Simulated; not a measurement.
Values are calculated unless marked as measured or tabulated.
Species: Po IV. Configuration: [Xe] 4f13 5d8 6s2 6p4 (not the ground configuration). Level of theory: Dirac Kohn-Sham, PBE, spin-unpolarised, spherical densities, finite nucleus; open shells fill j = l - 1/2 first; Fermi nuclear charge, rms radius 5.5628 fm (a radial shooting solver on a logarithmic mesh with Libxc functionals).

Spin-orbit splittings of the eigenvalues, e(l+1/2) - e(l-1/2), with zeta = 2 splitting/(2l+1) and mean radii in bohr:

shell  occ.  splitting (eV)  zeta (eV)  <r> j=l-1/2  <r> j=l+1/2
2p        6            2456       1637      0.05292      0.06209
3p        6           551.8      367.8       0.1587       0.1754
3d       10           116.5      46.60       0.1521       0.1571
4p        6           138.0      92.01       0.3693       0.4036
4d       10           25.90      10.36       0.4055       0.4163
4f       13           6.154      1.758       0.4194       0.4250
5p        6           29.07      19.38       0.8385       0.9180
5d        8           4.096      1.638        1.072        1.103
6p        4           4.685      3.123        2.021        2.216

Time and hardware: the calculation behind this needed 0.19 s (wall time) on one thread (processor not recorded).
